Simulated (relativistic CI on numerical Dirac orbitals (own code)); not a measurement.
**Energy levels of Cf LXXXII**

These numbers are calculated, not measured: Dirac-Coulomb-Breit CI, orbitals from a KLI potential per configuration, a model potential for QED, unscaled Slater integrals (own radial code, finite nucleus).

Configuration list (outside the closed core [Ne]): 3s2 3p5, 3s2 3p4 3d, 3s 3p6, 3s 3p5 3d, 3s 3p4 3d2, 3p6 3d, 3s2 3p3 3d 4p, 3s2 3p4 4s, 3s 3p4 3d 4s, 3s2 3p4 4p, 3p6 4s, 3s2 3p4 4d, 3s2 3p3 3d 4s, 3s2 3p2 3d2 4s, 3s 3p3 3d2 4s, 3s2 3p2 3d 4s2, 3s2 3p2 3d 4s 4p, 3s2 3p2 3d 4s 4d. Double excitations out of closed p, d and f shells are left out; levels of such configurations are missing from the list, as are those of other unlisted configurations, and high levels can miss mixing partners.

The lowest level is 3s2 3p5 2P°_3/2, with 100 % of that term; Hund's rules for 3s2 3p5 give 2P° with J = 3/2, in agreement.

```
No.  Configuration  Term    J   E (eV)    %  Landé g  Lifetime (s)
  1        3s2 3p5   2P°  3/2     0.00  100    1.308              
  2     3s2 3p4 3d    2D  3/2   336.10   34    1.163      1.67e-10
  3     3s2 3p4 3d    4D  5/2   346.13   32    1.132      5.68e-11
  4     3s2 3p4 3d    4P  1/2   347.37   53    1.784      1.81e-11
  5     3s2 3p4 3d    2F  7/2   348.05   38    1.083      2.33e-02
  6     3s2 3p4 3d    2D  3/2   379.71   66    0.812      1.09e-10
  7     3s2 3p4 3d    2F  7/2   627.22   49    1.232      7.82e-09
  8     3s2 3p4 3d    4F  9/2   629.56   67    1.237      7.99e-09
  9     3s2 3p4 3d    2P  1/2   643.71   63    1.070      1.58e-12
 10     3s2 3p4 3d    2D  5/2   672.91   55    1.193      4.25e-11
 11     3s2 3p4 3d    2P  3/2   683.74   45    1.193      4.08e-13
 12     3s2 3p4 3d    2D  5/2   690.25   64    1.188      3.06e-13
 13        3s2 3p5   2P°  1/2  1415.19  100    0.629      1.48e-11
 14         3s 3p6    2S  1/2  1711.13   61    1.648      8.64e-14
 15     3s2 3p4 3d    4D  1/2  1736.53   70    0.471      3.71e-13
 16     3s2 3p4 3d    4F  3/2  1748.75   37    0.882      1.86e-11
 17     3s2 3p4 3d    4F  5/2  1757.70   51    0.963      9.26e-13
 18     3s2 3p4 3d    2G  7/2  1758.59   60    0.983      6.97e-11
 19     3s2 3p4 3d    2D  5/2  1806.98   41    1.101      2.77e-14
 20     3s2 3p4 3d    2P  3/2  1812.89   35    1.185      2.64e-14
 21     3s2 3p4 3d    2P  1/2  1831.13   32    1.702      1.12e-14
 22     3s2 3p4 3d    4D  7/2  2030.63   47    1.288      3.66e-11
 23     3s2 3p4 3d    2P  3/2  2044.03   50    1.289      2.68e-11
 24     3s2 3p4 3d    2G  9/2  2048.27   67    1.159      6.91e-11
 25     3s2 3p4 3d    2F  5/2  2049.71   46    1.107      3.81e-11
 26      3s 3p5 3d   4P°  1/2  2057.07   87    2.311      3.41e-14
 27     3s2 3p4 3d    2D  5/2  2058.72   51    1.262      3.99e-11
 28     3s2 3p4 3d    2F  7/2  2069.97   73    1.131      6.13e-11
 29      3s 3p5 3d   4P°  3/2  2073.23   47    1.369      3.39e-14
 30      3s 3p5 3d   4D°  5/2  2081.54   40    1.192      3.25e-14
 31      3s 3p5 3d   2F°  7/2  2081.62   49    1.179      3.41e-14
 32     3s2 3p4 3d    2D  3/2  2107.04   62    0.897      2.74e-13
 33     3s2 3p4 3d    2P  1/2  2115.89   59    1.171      2.01e-13
 34      3s 3p5 3d   2P°  1/2  2129.26   70    0.457      1.39e-14
 35      3s 3p5 3d   2F°  5/2  2130.78   63    0.959      1.40e-14
 36      3s 3p5 3d   2D°  3/2  2135.96   56    0.886      1.39e-14
 37      3s 3p5 3d   4F°  9/2  2350.04  100    1.308      3.45e-14
 38      3s 3p5 3d   2D°  5/2  2372.95   46    1.322      3.00e-14
 39      3s 3p5 3d   4D°  7/2  2378.64   60    1.297      3.34e-14
 40     3s 3p4 3d2    6D  1/2  2385.58   43    2.449              
 41      3s 3p5 3d   2D°  3/2  2394.98   50    1.068      2.72e-14
 42     3s 3p4 3d2    6D  3/2  2396.32   30    1.372              
 43     3s 3p4 3d2    4F  5/2  2401.01   20    1.206              
 44     3s 3p4 3d2    4F  7/2  2402.63   21    1.174              
 45     3s 3p4 3d2    4F  9/2  2413.92   23    1.161
```

Energies count from the lowest computed level; ° marks odd parity; lifetimes are radiative, by E1, M1, E2, M2, E3 decay to levels of this space only; some are left blank where a channel outside the calculation adds to the decay or the decay crosses a small, uncertain gap.

The mean weight of the leading LS term, summed over parents, in these 45 levels is 54 %, and that of the leading jj configuration (from the same eigenvectors) 98 %, so jj coupling describes them better and the LS labels are nominal.

At this charge energies of transitions that change n are usually good to better than 1 %, and those within a shell (Δn = 0) to a few per cent.

LS names give the leading component of a level, which can be under half, so a name can repeat, a term be missing and a line seem to break the LS rules.

The calculation behind this needed 0.86 s of wall time on one thread of Intel Xeon 6975P-C (Granite Rapids). The host was shared with other jobs, which can slow a run.
